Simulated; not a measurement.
Species: F5+. Configuration: [He] 2s2.

All-electron calculation, scalar-relativistic Kohn-Sham, BLYP, spin-polarised, spherical densities, point nucleus. Program: a radial shooting solver on a logarithmic mesh with Libxc functionals.

Energy parts (hartree):
total: -88.14407
kinetic: 88.21008
electron-nucleus: -188.73547
Hartree: 19.27778
exchange-correlation: -6.89647

Orbitals (lengths in bohr, moments of r in powers of bohr; <r^-3> diverges for s and p1/2; r(max) is where P^2 peaks; r(90%) holds 90 % of the orbital's charge):
orbital,occ.,eigenvalue (hartree),r(90%),r(max),<r^-3>,<r^4>
1s,2,-30.07701,0.314,0.1142,-,0.004445
2s,2,-5.29777,1.24,0.6782,-,0.9838
2p,0,-4.72113,1.18,0.5687,15.67,0.8034
3s,0,-1.99839,2.88,1.892,-,29.41

The highest occupied level is 2s at -144.16 eV. Summed over all electrons, <r^2> = 1.603 bohr^2, which gives a Langevin (diamagnetic) susceptibility term of -1.27 x 10^-6 cm^3/mol. For comparison, the ionisation energy in NIST's Atomic Spectra Database is 157.16 eV (measured). In exact Kohn-Sham theory the highest level is minus the ionisation energy, but local and semilocal functionals leave it too shallow, through self-interaction and a potential that decays too fast; potentials with the right tail come closer. The density falls to 0.001 e/bohr^3 at r = 1.92 bohr.

The calculation behind this took 0.1 s of wall time on one thread (processor not recorded).
